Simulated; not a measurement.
The numbers below are computed, except where a source is named.
Correlation energies from several functionals, in hartree. Species: Pb2+ [Hg]; B4+ 1s1; Rg [Rn] 5f14 6d10 7s1; Cd+ [Kr] 4d10 5s1. Code: a radial shooting solver on a logarithmic mesh with Libxc functionals. Model: non-relativistic Kohn-Sham, PBE, spin-polarised, spherical densities, point nucleus. Every spin shell is full or empty, so the densities are truly spherical. Functionals are evaluated on that one density, not self-consistently.

[
 {"functional": "PW92", "Pb2+": "-8.4609", "B4+": "-0.040547", "Rg": "-12.087", "Cd+": "-4.5072"},
 {"functional": "VWN5", "Pb2+": "-8.4953", "B4+": "-0.040476", "Rg": "-12.133", "Cd+": "-4.5273"},
 {"functional": "PZ", "Pb2+": "-8.4685", "B4+": "-0.040752", "Rg": "-12.103", "Cd+": "-4.5046"},
 {"functional": "Chachiyo", "Pb2+": "-8.3701", "B4+": "-0.040122", "Rg": "-11.967", "Cd+": "-4.4470"},
 {"functional": "PBE", "Pb2+": "-4.9801", "B4+": "-0.0061881", "Rg": "-7.3495", "Cd+": "-2.5097"},
 {"functional": "PBEsol", "Pb2+": "-5.5713", "B4+": "-0.0086896", "Rg": "-8.1628", "Cd+": "-2.8398"},
 {"functional": "LYP", "Pb2+": "-4.3966", "B4+": "0", "Rg": "-6.1981", "Cd+": "-2.3926"},
 {"functional": "P86", "Pb2+": "-5.5935", "B4+": "0.0041538", "Rg": "-8.2115", "Cd+": "-2.8403"},
 {"functional": "PW91", "Pb2+": "-5.3433", "B4+": "-0.0083052", "Rg": "-7.8488", "Cd+": "-2.7116"},
 {"functional": "OP (B88)", "Pb2+": "-4.3140", "B4+": "0", "Rg": "-6.1180", "Cd+": "-2.3253"},
 {"functional": "TPSS", "Pb2+": "-4.9785", "B4+": "0", "Rg": "-7.3429", "Cd+": "-2.5104"},
 {"functional": "revTPSS", "Pb2+": "-5.0190", "B4+": "0", "Rg": "-7.3933", "Cd+": "-2.5401"},
 {"functional": "SCAN", "Pb2+": "-5.0103", "B4+": "0", "Rg": "-7.4014", "Cd+": "-2.5053"},
 {"functional": "r2SCAN", "Pb2+": "-5.0262", "B4+": "0", "Rg": "-7.4001", "Cd+": "-2.5191"}
]

Time and hardware: 4 timed runs behind this took 0.06 to 0.37 s of wall time each, on one thread (processor not recorded).
